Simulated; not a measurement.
F3Lu, charge -2, singlet, geometry from GFN2-xTB of the parent state (such geometries of metal compounds can be far from the true shape) (the multiplicity is a formal guess) (core potentials on Lu) (a gas-phase anion, which may not be bound at this level); B3LYP/def2-SVP.

The input:
Input:
```yaml
crystal:
  periodic: [false, false, false]
  atoms:
    - {symbol: Lu, position_ang: [0.00000000, -0.00000000, -0.00000000]}
    - {symbol: F, position_ang: [-1.64100110, -1.00106838, 0.04768510]}
    - {symbol: F, position_ang: [0.01279139, 1.79257428, -0.69556466]}
    - {symbol: F, position_ang: [1.62820971, -0.79150590, 0.64787956]}
basis:
  gaussian:
    orbitals: def2-SVP
hamiltonian:
  xc: b3lyp
total_charge: -2
```

The log (banner, timings and long lists left out):

```
Functional definition: B3LYP
966 factors; integrals over basis functions are off by at most 1.6e-3 eV
mean field evaluation 1: about -41781.0807 eV, gradient 7.1e1 eV
mean field evaluation 2: about -41773.7433 eV, gradient 1.2e2 eV
mean field evaluation 4: about -41787.4744 eV, gradient 5.2e0 eV
mean field evaluation 8: about -41787.5286 eV, gradient 2.9e-1 eV
mean field evaluation 16: about -41787.5288 eV, gradient 9.6e-5 eV
mean field -41787.52878202 eV, -1535.6633581350 hartree, gradient 4.7e-5 eV, S^2 0.000000; 0 other end points of the search recorded, 0 dependent functions left out
reference -41787.52897793 eV, -1535.6633653344 hartree; 36, 36 occupied and 87, 87 virtual orbitals, 966 factors
Total energy: -41787.52897793 eV, -1535.6633653344 hartree
```
